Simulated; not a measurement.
All-electron atom: Sg4+ in [Rn] 5f14 6d2.

Calculated with a radial shooting solver on a logarithmic mesh with Libxc functionals: Dirac Kohn-Sham, revPBE, spin-unpolarised, spherical densities, point nucleus; open shells fill j = l - 1/2 first.

Energy parts (eV):
part                       energy
total                 -1110932.45
kinetic                1519839.66
electron-nucleus      -3012584.46
Hartree                 398956.12
exchange-correlation    -17143.77

Orbitals (lengths in bohr, moments of r in powers of bohr; r(max) is where P^2 peaks):
orbital	occ.	eigenvalue (eV)	r(max)	<r^2>	<1/r>
1s1/2	2	-165984.7	0.006023	0.0001687	165.8
2s1/2	2	-32876.96	0.03827	0.002426	43.45
2p1/2	2	-31800.88	0.02593	0.001610	43.14
2p3/2	4	-23804.71	0.03693	0.002764	26.91
3s1/2	2	-8688.660	0.1094	0.01591	15.37
3p1/2	2	-8208.536	0.1004	0.01408	15.21
3p3/2	4	-6298.694	0.1218	0.02008	10.88
3d3/2	4	-5600.580	0.09256	0.01479	10.78
3d5/2	6	-5253.875	0.09794	0.01634	10.07
4s1/2	2	-2425.347	0.2425	0.07199	6.554
4p1/2	2	-2202.231	0.2376	0.07066	6.416
4p3/2	4	-1670.397	0.2774	0.09544	4.943
4d3/2	4	-1336.705	0.2636	0.09164	4.774
4d5/2	6	-1246.440	0.2742	0.09890	4.521
4f5/2	6	-807.1393	0.2263	0.08678	4.297
4f7/2	8	-781.2402	0.2307	0.09003	4.203
5s1/2	2	-618.2353	0.4878	0.2860	2.997
5p1/2	2	-523.5386	0.4957	0.3016	2.874
5p3/2	4	-378.6851	0.5727	0.4068	2.304
5d3/2	4	-244.7059	0.5985	0.4752	2.090
5d5/2	6	-223.7488	0.6215	0.5156	1.986
5f5/2	6	-71.3344	0.6976	0.8513	1.545
5f7/2	8	-67.6196	0.7121	0.8988	1.502
6s1/2	2	-130.5491	0.9981	1.295	1.277
6p1/2	2	-100.0051	1.066	1.542	1.155
6p3/2	4	-74.2005	1.270	2.226	0.9189
6d3/2	2	-40.9179	1.578	3.845	0.6886
6d5/2	0	-38.8051	1.657	4.226	0.6529
6f5/2	0	-17.1600	3.185	14.30	0.3377
6f7/2	0	-17.0328	3.227	14.61	0.3344
7s1/2	0	-39.0749	2.260	6.669	0.5246
7p1/2	0	-31.5189	2.566	8.603	0.4586
7p3/2	0	-27.0215	3.021	11.39	0.3936

The highest occupied level is 6d3/2 at -40.918 eV. The density falls to 0.001 e/bohr^3 at r = 3.34 bohr. Summed over all electrons, <r^2> = 45.55 bohr^2, which gives a Langevin (diamagnetic) susceptibility term of -36.1 x 10^-6 cm^3/mol. For comparison, the ionisation energy in NIST's Atomic Spectra Database is 47.2 eV (semi-empirical). In exact Kohn-Sham theory the highest level is minus the ionisation energy, but local and semilocal functionals leave it too shallow, through self-interaction and a potential that decays too fast; potentials with the right tail come closer.

Beside tabulated values, note that spin-unpolarised runs miss the spin-polarisation part of the exchange energy of open shells.

The run behind this took 0.22 s (wall time) on one thread (processor not recorded).
